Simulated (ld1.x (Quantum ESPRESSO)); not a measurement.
## iron: ultrasoft pseudisation with PBEsol, scalar-relativistic reference atom.

Input for ld1.x (Quantum ESPRESSO) 7.5:

```
&input
   title='Fe', zed=26., rel=1, dft='PBESOL', iswitch=3,
   config='[Ar] 3d6 4s0 4p0',
   nld=3, rlderiv=2.60, eminld=-8.0, emaxld=5.0, deld=0.04
 /
 &inputp
   pseudotype=3, tm=.true., lloc=-1, rcloc=1.50,
   nlcc=.false.,
   which_augfun='PSQ', rmatch_augfun=0.85,
   file_pseudopw='Fe.UPF', file_wfcaegen='ae.wfc', file_wfcncgen='nc.wfc', file_beta='beta', file_chi='chi', file_wfcusgen='us.wfc'
 /
6
4S  1  0   0.00   0.00  2.00  2.40  0.0
4S  1  0   0.00  -0.95  2.00  2.40  0.0
3P  2  1   6.00   0.00  1.40  1.55  0.0
4P  3  1   0.00   0.00  1.40  1.55  0.0
3D  3  2   6.00   0.00  1.05  1.40  0.0
3D  3  2   0.00  -0.55  1.05  1.40  0.0
 &test
   configts(1)='3p6 3d6 4s0 4p0'
 /
```

Command:

```bash
ld1.x < Fe.in > Fe.out
```

Output (shortened: banner, matrices, multipoles, cross overlaps and the repeated all-electron block are left out):

```
[... start of the log left out ...]

     normalization and overlap integrals

     s(1S/1S) =  1.000000  <r> =   0.0585  <r2> =    0.0046  r(max) =   0.0385
     s(2S/2S) =  1.000000  <r> =   0.2671  <r2> =    0.0843  r(max) =   0.2213
     s(2P/2P) =  1.000000  <r> =   0.2356  <r2> =    0.0682  r(max) =   0.1790
     s(3S/3S) =  1.000000  <r> =   0.8121  <r2> =    0.7616  r(max) =   0.6990
     s(3P/3P) =  1.000000  <r> =   0.8586  <r2> =    0.8694  r(max) =   0.7167
     s(3D/3D) =  1.000000  <r> =   1.0790  <r2> =    1.5099  r(max) =   0.7078
     s(4S/4S) =  1.000000  <r> =   2.4998  <r2> =    7.0932  r(max) =   2.1531
     s(4P/4P) =  1.000000  <r> =   2.9972  <r2> =   10.2369  r(max) =   2.5971

     ------------------------ End of All-electron run ------------------------

     --------------------- Generating US pseudopotential ---------------------

      Generating local potential from pseudized AE potential:
      Matching radius rcloc =   1.5000

      Local pseudo, rcloc= 1.517 Estimated cut-off energy=    10.18 Ry
      Wfc-us  4S rcutus= 2.380  Estimated cut-off energy=     8.13 Ry
      Wfc-us  4S rcutus= 2.380  Estimated cut-off energy=     9.08 Ry
      Wfc-us  3P rcutus= 1.556  Estimated cut-off energy=    35.34 Ry
      Wfc-us  4P rcutus= 1.556  Estimated cut-off energy=    67.32 Ry
      Wfc-us  3D rcutus= 1.408  Estimated cut-off energy=    58.39 Ry
      Wfc-us  3D rcutus= 1.408  Estimated cut-off energy=    75.43 Ry

     Q pseudized with Bessel functions
     Expected ecutrho=     530.3570 due to l1=  2   l2=  2

 %%%%%%%%%%%%%%%%%%%%%%%%%%%%%%%%%%%%%%%%%%%%%%%%%%%%%%%%%%%%%%%%%%%%%%%%%%%%%%
     Error in routine chargeps (1):
     negative rho
 %%%%%%%%%%%%%%%%%%%%%%%%%%%%%%%%%%%%%%%%%%%%%%%%%%%%%%%%%%%%%%%%%%%%%%%%%%%%%%

     stopping ...
```

The run stopped because the spherical valence density built from the smooth waves and the augmentation charge turned negative at some radius.

The run took about 0.12 s on one core of a shared server CPU.
